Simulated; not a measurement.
A set of 12 reactions (isomerisation), with CCSD(T)/CBS values in kJ/mol:

| reaction | ΔE |
| --- | --- |
| `CO[SiH](N)O[SiH3]` → `CN([SiH3])[SiH](O)O` | 38.8 |
| `F/C=C(\F)Cl` → `FC(F)=CCl` | -26.0 |
| `C=C1CC1` → `C1=CCC1` | -35.4 |
| `O[SiH](Cl)O[SiH2]Cl` → `O[Si](O)(Cl)[SiH2]Cl` | 131.8 |
| `[NH2][SnH2][CH2][SiH3]` → `C[NH][SnH2][SiH3]` | 53.1 |
| `C#C/C=C\[SiH3]` → `C=C1C=C[SiH2]1` | -75.8 |
| `C[C@H]1[O][Ge@@H]1[F]` → `O/C(F)=[CH]\[GeH3]` | 85.1 |
| `F/C=C\C=C/F` → `C=C(F)/C=C/F` | -3.6 |
| `CO[AsH][SiH3]` → `C[SiH2][AsH]O` | -97.6 |
| `CC(=N)C[SiH3]` → `C=C([SiH3])NC` | 66.3 |
| `C#COCC` → `C1=CCOC1` | -145.8 |
| `C=C1CC1` → `C=C=CC` | -29.5 |

Isolated molecules relaxed with PBE0-D4/def2-TZVP; ΔE leaves out vibrations. CCSD(T)/CBS adds triple-zeta CCSD(T) − MP2 to the extrapolated MP2 energy (def2 sets, frozen cores). Double bonds are as drawn, so ΔE can hold a change between cis and trans. Functionals use def2-TZVPP. B3LYP here is the variant with VWN-RPA as its local correlation; programs differ in this. Elements past krypton have def2 core potentials. For As, Ge, Sn outer-core shells are correlated without core-valence functions, which leaves a few kJ/mol of doubt a bond. Scalar relativity is left out up to krypton. Each species was taken in one conformer, which may not be the lowest.

Question: Give the mean, mean absolute and largest difference (level minus CCSD(T)/CBS, kJ/mol) for: r2SCAN-D4, PBE0-D4, B3LYP-D4, ωB97X-V, B2PLYP, PBE, MP2/def2-TZVPP, SCS-MP2/def2-TZVPP, CCSD/def2-TZVPP, CCSD(T)/def2-TZVPP, HF/def2-QZVPP, MP2/def2-QZVPP, SCS-MP2/def2-QZVPP, HF/CBS(def2). (An estimate is asked.)

Answer: Computed: 
```
             level  mean  mean absolute  largest
         r2SCAN-D4  -1.7            5.0     14.9
           PBE0-D4  -5.9            9.4    -19.7
          B3LYP-D4  -0.4            7.4    -16.0
           ωB97X-V  -1.3            6.1     12.7
            B2PLYP   1.8            5.2     11.2
               PBE  -4.6            8.4    -28.7
    MP2/def2-TZVPP   2.7            4.5      9.1
SCS-MP2/def2-TZVPP   3.9            4.2     10.6
   CCSD/def2-TZVPP   0.4            3.3    -12.6
CCSD(T)/def2-TZVPP   0.1            1.8     -8.0
     HF/def2-QZVPP   3.0           13.7    -39.2
    MP2/def2-QZVPP   2.9            4.7     12.0
SCS-MP2/def2-QZVPP   4.0            4.2     10.6
      HF/CBS(def2)   3.1           13.7    -38.7
```

The largest T1 diagnostic in the set is 0.014, for `C[C@H]1[O][Ge@@H]1[F]` (customary mark 0.02).

CCSD(T)/CBS is a level of theory with its own doubt, and the functionals carry their triple-zeta basis error, so these figures describe this set and don't rank the functionals.

Wall times of runs on species here (6 to 15 atoms): PBE0-D4/def2-TZVPP single point (23 runs), 1 to 8 s each on 2 to 4 threads, plus one NVIDIA H100 GPU for 4 of the runs; r2SCAN-D4/def2-TZVPP single point (23 runs), 1.5 to 9.6 s each on 2 to 4 threads, plus one NVIDIA H100 GPU for 4 of the runs; PBE0-D4/def2-TZVP relaxation (23 runs), 9.5 s to 3.1 min each on 2 to 4 threads, plus one NVIDIA H100 GPU for 4 of the runs; PBE0-D4/def2-TZVP vibrational analysis (9 runs), 32 s to 13 min each on 2 to 4 threads. They ran on various AMD EPYC, Arm Neoverse and Intel Xeon processors (where recorded). Some hosts and some GPUs were shared, so the times are rough. The program was a development build.
